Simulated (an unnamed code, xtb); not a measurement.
One start relaxed at several levels (xtb for GFN2-xTB, else the unnamed code in def2-TZVP with def2 ECPs; the unnamed code runs restricted): WHF5, start shape: octahedral, trans F/F, F/F, F/H.

```xyz
7

W      0.0118     0.0250     0.0263
H      0.6232     1.3211     1.3906
F     -0.6821    -1.4458    -1.5219
F     -0.1067     1.6768    -1.4899
F     -2.1203     0.4118     0.6143
F      0.1303    -1.6269     1.5425
F      2.1439    -0.3619    -0.5618
```
Charge 0, spin multiplicity 1.

The start has about C4v symmetry, which a relaxation tends to keep; saddle points are then followed down their imaginary modes, and whether a run stops on one can hang on numerical noise. Bonds are judged by distance (1.2 times the sum of covalent radii, 1.32 for bridging hydrogen, 1.5 where pieces are held stiffly; atoms across a flat four-ring of two O, N, S or halogen bridges, and doubly bridged s-block atoms, are not joined).

```csv
level,first stationary point,lowering from it (kcal/mol),final structure,point group,F–W bonds (Å),W–H bonds (Å),lowest mode (cm⁻¹),"rough cost (core-s, shared machine)"
GFN2-xTB,minimum,0.0,"same bonds, octahedral, trans F/F, F/F, F/H",C4v,1.802 to 1.885,1.736,108,-
PBE,"saddle of order 2, 148i, 148i cm⁻¹",1.8,"same bonds, six-coordinate with largest angles of 166° and 166°, trans F/F, F/F, F/H",Cs,1.854 to 1.884,1.722,35,300
B3LYP (VWN5),"saddle of order 2, 146i, 146i cm⁻¹",1.7,"same bonds, six-coordinate with largest angles of 167° and 167°, trans F/F, F/F, F/H",Cs,1.844 to 1.874,1.712,39,700
```

Spin–orbit coupling is left out, which matters for heavy atoms.
PBE: Another start of this set ends 0.22 kcal/mol lower at this level (distorted trigonal prismatic; that end against this one: sorted bond angles differing by up to 35°; Cs).
